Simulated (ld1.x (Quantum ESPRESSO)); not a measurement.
**LDA (PZ) RRKJ dataset for Am, scalar-relativistic all-electron reference.**

Input for ld1.x (Quantum ESPRESSO) 7.5:

```
&input
   title='Am', zed=95., rel=1, dft='PZ', iswitch=3,
   config='[Rn] 5f7 6d0 7s2 7p0',
   nld=4, rlderiv=4.25, eminld=-6.0, emaxld=5.0, deld=0.02
 /
 &inputp
   pseudotype=2, tm=.false., rho0=0.005, lloc=2,
   nlcc=.false.,
   file_pseudopw='Am.UPF', file_wfcaegen='ae.wfc', file_wfcncgen='nc.wfc', file_beta='beta', file_chi='chi'
 /
4
6S  1  0   2.00   0.00  2.15  2.15  0.0
6P  2  1   6.00   0.00  3.05  3.05  0.0
5F  4  3   7.00   0.00  1.20  1.20  0.0
6D  3  2   0.00   0.00  3.90  3.90  0.0
 &test
   configts(1)='5f7 6s2 6p6 6d0 7s2 7p0'
 /
```

Command:

```bash
ld1.x < Am.in > Am.out
```

Output (shortened: banner, matrices, multipoles, cross overlaps and the repeated all-electron block are left out):

```
Program LD1 v.7.5
     --------------------------- All-electron run ----------------------------

     Am
     scalar relativistic calculation

     atomic number is 95.00
     dft =PZ   lsd =0 sic =0 latt =0  beta=0.20 tr2=1.0E-14
     Exchange-correlation= PZ
                           (   1   1   0   0   0   0   0)
     mesh =1293 r(mesh) =  99.09937 a.u. xmin = -7.00 dx = 0.01250
     1 Ry =  13.60569312 eV, c = 137.03599908

     n l     nl                  e(Ry)          e(Ha)          e(eV)
     1 0     1S 1( 2.00)     -9229.1499     -4614.5750   -125568.9818
     2 0     2S 1( 2.00)     -1747.0608      -873.5304    -23769.9737
     2 1     2P 1( 6.00)     -1433.5085      -716.7543    -19503.8769
     3 0     3S 1( 2.00)      -445.5601      -222.7801     -6062.1543
     3 1     3P 1( 6.00)      -359.2791      -179.6396     -4888.2415
     4 0     4S 1( 2.00)      -115.5332       -57.7666     -1571.9090
     4 1     4P 1( 6.00)       -87.4067       -43.7034     -1189.2288
     3 2     3D 1(10.00)      -288.4051      -144.2026     -3923.9516
     5 0     5S 1( 2.00)       -25.9712       -12.9856      -353.3567
     5 1     5P 1( 6.00)       -17.1066        -8.5533      -232.7478
     4 2     4D 1(10.00)       -60.4970       -30.2485      -823.1032
     6 0     6S 1( 2.00)        -3.7535        -1.8767       -51.0689
     5 2     5D 1(10.00)        -8.1727        -4.0864      -111.1953
     4 3     4F 1(14.00)       -32.4176       -16.2088      -441.0644
     6 1     6P 1( 6.00)        -1.6924        -0.8462       -23.0262
     5 3     5F 1( 7.00)        -0.1973        -0.0986        -2.6838
     6 2     6D 1( 0.00)        -0.0995        -0.0498        -1.3541
     7 0     7S 1( 2.00)        -0.2994        -0.1497        -4.0731
     7 1     7P 1( 0.00)        -0.0736        -0.0368        -1.0007

     final scf error:  1.7E-15 reached in  33 iterations

     Etot =  -60750.988905 Ry,  -30375.494453 Ha, -826559.311964 eV

     Ekin =   72582.772756 Ry,   36291.386378 Ha,  987538.932140 eV
     Encl = -154877.506539 Ry,  -77438.753270 Ha,-2107215.825630 eV
     Eh   =   22515.203134 Ry,   11257.601567 Ha,  306334.944447 eV
     Exc  =    -971.458257 Ry,    -485.729128 Ha,  -13217.362922 eV

     normalization and overlap integrals

     s(1S/1S) =  1.000000  <r> =   0.0130  <r2> =    0.0002  r(max) =   0.0076
     s(2S/2S) =  1.000000  <r> =   0.0545  <r2> =    0.0035  r(max) =   0.0460
     s(2P/2P) =  1.000000  <r> =   0.0513  <r2> =    0.0032  r(max) =   0.0396
     s(3S/3S) =  1.000000  <r> =   0.1409  <r2> =    0.0227  r(max) =   0.1298
     s(3P/3P) =  1.000000  <r> =   0.1459  <r2> =    0.0247  r(max) =   0.1331
     s(4S/4S) =  1.000000  <r> =   0.3040  <r2> =    0.1043  r(max) =   0.2890
     s(4P/4P) =  1.000000  <r> =   0.3291  <r2> =    0.1229  r(max) =   0.3115
     s(3D/3D) =  1.000000  <r> =   0.1329  <r2> =    0.0206  r(max) =   0.1090
     s(5S/5S) =  1.000000  <r> =   0.6253  <r2> =    0.4370  r(max) =   0.5967
     s(5P/5P) =  1.000000  <r> =   0.7063  <r2> =    0.5600  r(max) =   0.6677
     s(4D/4D) =  1.000000  <r> =   0.3407  <r2> =    0.1335  r(max) =   0.3154
     s(6S/6S) =  1.000000  <r> =   1.3837  <r2> =    2.1415  r(max) =   1.2632
     s(5D/5D) =  1.000000  <r> =   0.8243  <r2> =    0.7718  r(max) =   0.7472
     s(4F/4F) =  1.000000  <r> =   0.3339  <r2> =    0.1301  r(max) =   0.2715
     s(6P/6P) =  1.000000  <r> =   1.7465  <r2> =    3.4480  r(max) =   1.5237
     s(5F/5F) =  1.000000  <r> =   1.3677  <r2> =    2.4250  r(max) =   0.9595
     s(6D/6D) =  1.000000  <r> =   3.6446  <r2> =   16.5171  r(max) =   2.4501
     s(7S/7S) =  1.000000  <r> =   4.0255  <r2> =   18.3991  r(max) =   3.3910
     s(7P/7P) =  1.000000  <r> =   6.2121  <r2> =   44.4658  r(max) =   5.1224

     ------------------------ End of All-electron run ------------------------

     --------------------- Generating NC pseudopotential ---------------------

      Generating local pot.: lloc=2, matching radius rcloc =   3.9000

      Wfc   6S  rcut= 2.162  Estimated cut-off energy=       11.84 Ry
      Using 4 Bessel functions for this wfc, rho(0) = 0.005
      This function has    0 nodes for 0 < r <    2.162

      Wfc   6P  rcut= 3.068  Estimated cut-off energy=       19.82 Ry
      This function has    0 nodes for 0 < r <    3.068

      Wfc   5F  rcut= 1.187  Estimated cut-off energy=      208.55 Ry
      This function has    0 nodes for 0 < r <    1.187

     ------------------- End of pseudopotential generation -------------------

     Computing logarithmic derivative in   4.27333
     Message from routine compute phi:
     negative determinant

      ld=  -0.112330 f2ae -0.138343 faenor  0.472882
     Computing logarithmic derivative in   4.27333
     Computing the partial wave expansion
     R is outside the sphere for l=    0 j= 0.00
     R is outside the sphere for l=    1 j= 0.00
       no projector for channel:   2
     R is outside the sphere for l=    3 j= 0.00

     ---------------------- Testing the pseudopotential ----------------------

     Am
     scalar relativistic calculation

     atomic number is 95.00   valence charge is 17.00
     dft =PZ   lsd =0 sic =0 latt =0  beta=0.20 tr2=1.0E-14
     mesh =1293 r(mesh) =  99.09937 xmin = -7.00 dx = 0.01250

     n l     nl             e AE (Ry)        e PS (Ry)    De AE-PS (Ry)
     4 3     5F   1( 7.00)       -0.19725       -0.19725        0.00000
     1 0     6S   1( 2.00)       -3.75350       -3.75350        0.00000
     2 1     6P   1( 6.00)       -1.69240       -1.69240        0.00000
     3 2     6D   1( 0.00)       -0.09952       -0.09952        0.00000
     2 0     7S   1( 2.00)       -0.29937       -0.34744        0.04807  !
     3 1     7P   1( 0.00)       -0.07355       -0.07624        0.00269

     eps = 8.8E-15  iter =  4

     Etot =  -60750.988905 Ry,  -30375.494453 Ha, -826559.311964 eV
     Etotps =  -169.223149 Ry,     -84.611574 Ha,   -2302.398231 eV

     Ekin =     107.971476 Ry,      53.985738 Ha,    1469.026775 eV
     Encl =    -337.944272 Ry,    -168.972136 Ha,   -4597.966052 eV
     Ehrt =     155.124238 Ry,      77.562119 Ha,    2110.572777 eV
     Ecxc =     -18.141677 Ry,      -9.070839 Ha,    -246.830096 eV
     Epseu=     -76.232914 Ry,     -38.116457 Ha,   -1037.201635 eV

     ---------------------- End of pseudopotential test ----------------------
```

Generation and configuration tests took about 7.7 s on one core of a shared server CPU.
